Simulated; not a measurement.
Reactions of `C=[CH][GeH2][CH]=C`.

Program: an electronic-structure code. Geometries: PBE0-D4/def2-TZVP. ΔE: electronic, gas phase. CCSD(T)/CBS adds triple-zeta CCSD(T) − MP2 to the extrapolated MP2 energy (def2 sets, frozen cores). This one scheme is used for every species. DFT in def2-TZVPP. For Ge, Se outer-core shells are correlated without core-valence functions, which leaves a few kJ/mol of doubt a bond. Scalar relativity is left out up to krypton. One conformer a species, not always the lowest.

```csv
reaction,r2SCAN-D4 (kcal/mol),CCSD(T)/CBS(def2) (kcal/mol)
`C=[CH][GeH2][CH]=C` + `C=C` → `C=CC=C` + `C=[CH][GeH3]`,-5.1,-2.0
`C=[CH][GeH2][CH]=C` + `BO` → `BOC=C` + `C=[CH][GeH3]`,9.3,12.3
`C=[CH][GeH2][CH]=C` + `[GeH3][SeH]` → `C=C[Se][GeH3]` + `C=[CH][GeH3]`,4.7,5.9
`C=[CH][GeH2][CH]=C` + `[OH][AlH][OH]` → `C=C[O][AlH][OH]` + `C=[CH][GeH3]`,8.5,12.2
```

Largest T1 diagnostic: 0.014, for `BOC=C`.

Wall-clock times of runs on species here: PBE0-D4/def2-TZVP vibrational analysis (8 runs), 11 s to 3.2 min each. They ran on 2 to 4 threads of various AMD EPYC, Arm Neoverse and Intel Xeon processors (where recorded). Some shared hosts; development build.
